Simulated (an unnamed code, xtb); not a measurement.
# Ranking isomers of C3H12B2N2

8 gas-phase structures of C3H12B2N2, from a drawn sample of its isomers (lower ones may exist). Each was relaxed with GFN2-xTB; where two conformers were screened, the lower at r2SCAN-D4/def2-SVP is listed:

A. `BN(BN)C(C)C`, a singlet
B. `[BH2-]1[NH2+][BH-](C2CC2)[NH2+]1`, a singlet
C. `[BH2-]1[NH2+][BH2-][NH+]1C1CC1`, a singlet
D. `BNB(N)C(C)C`, a singlet
E. `CBNB(C)NC`, a singlet
F. `BN(C)CCBN`, a singlet
G. `BN(BN)CCC`, a singlet
H. `BN(C)BNCC`, a singlet

Task: Make a reasoned guess at their ranking by r2SCAN-D4/def2-SVP single-point energy.

Result: Calculated order at r2SCAN-D4/def2-SVP: E (0.0), D (7.8), A (20.3), G (20.9), H (27.1), B (38.3), F (44.1), C (53.1) kcal/mol. Less than 1 kcal/mol parts A and G, so the order within that pair means little.

Energies above the lowest of each column, in kcal/mol; the last columns are at PBE-D3(BJ)/def2-SVP geometries and were run for some of them only (a dash: not run or not comparable):

```tsv
structure	GFN2-xTB	HF/STO-3G	r2SCAN-D4/def2-SVP	PBE-D3(BJ)/def2-SVP	CCSD(T)/def2-SVP + ΔMP2/def2-TZVPP
E	8.0	0.0	0.0	0.0	0.0
D	6.3	9.6	7.8	7.0	4.1
A	0.0	18.2	20.3	19.3	16.0
G	0.9	18.5	20.9	–	–
H	0.8	18.8	27.1	–	–
B	27.2	28.6	38.3	–	–
F	19.4	45.1	44.1	–	–
C	23.2	40.3	53.1	–	–
```

CCSD(T)/def2-SVP + ΔMP2/def2-TZVPP puts E lowest of those it was run on; GFN2-xTB picks A. Flexible structures stand in one conformer each, not always the lowest. A keeps a small imaginary mode. Frequencies (GFN2-xTB) were run for A, D, E alone. ΔMP2 is the change of the MP2 energy from the smaller to the larger basis.

Over these structures GFN2-xTB departs from r2SCAN-D4/def2-SVP by 10.6 kcal/mol on average once a common shift is removed. The r2SCAN-D4/def2-SVP energy: about 2.4 s on a shared host (unnamed code).

Hardware for the timed runs behind this: 4 threads of Arm Neoverse V1. The machines were shared, and the unnamed code was a development build.
